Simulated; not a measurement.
Species: Rn42+. Configuration: [Kr] 4d8. All-electron calculation, Dirac Kohn-Sham, PBE, spin-unpolarised, spherical densities, point nucleus; open shells are shared between the two j in proportion to 2j + 1. Program: a radial shooting solver on a logarithmic mesh with Libxc functionals.

Normalised radial functions P(r) = r R(r) (large component), r in bohr:

| r | 4d5/2 | 5s1/2 |
|---|---|---|
| 0.0007532 | 0.0000 | 0.1353 |
| 0.000973 | 0.0000 | 0.1614 |
| 0.001257 | 0.0001 | 0.1911 |
| 0.001624 | 0.0001 | 0.2242 |
| 0.002097 | 0.0002 | 0.2597 |
| 0.002688 | 0.0005 | 0.2948 |
| 0.003472 | 0.0010 | 0.3287 |
| 0.004485 | 0.0020 | 0.3550 |
| 0.005793 | 0.0041 | 0.3666 |
| 0.007483 | 0.0084 | 0.3531 |
| 0.009666 | 0.0167 | 0.3028 |
| 0.01249 | 0.0327 | 0.2038 |
| 0.01613 | 0.0626 | 0.0497 |
| 0.02083 | 0.1164 | -0.1515 |
| 0.02691 | 0.2086 | -0.3662 |
| 0.03449 | 0.3505 | -0.5231 |
| 0.04455 | 0.5627 | -0.5387 |
| 0.05755 | 0.8311 | -0.3213 |
| 0.07434 | 1.0953 | 0.1224 |
| 0.09603 | 1.2222 | 0.6049 |
| 0.124 | 1.0246 | 0.7692 |
| 0.1602 | 0.3684 | 0.3244 |
| 0.207 | -0.6457 | -0.5489 |
| 0.2674 | -1.5900 | -1.0677 |
| 0.3454 | -1.9307 | -0.4924 |
| 0.4461 | -1.5123 | 0.8437 |
| 0.5717 | -0.7882 | 1.6340 |
| 0.7385 | -0.2449 | 1.2859 |
| 0.954 | -0.0405 | 0.5008 |
| 1.232 | -0.0030 | 0.0914 |
| 1.592 | -0.0001 | 0.0067 |

4d5/2: eigenvalue -2130.9 eV, 1 radial node at r = 0.177 bohr, <r> = 0.351 bohr, 90 % of the charge inside 0.511 bohr. 5s1/2 (empty): eigenvalue -1496.1 eV, 4 radial nodes at r = 0.0173, 0.0698, 0.177, 0.382 bohr, <r> = 0.585 bohr, 90 % of the charge inside 0.811 bohr.

Cost: the run behind this needed 0.16 s on one thread (processor not recorded).
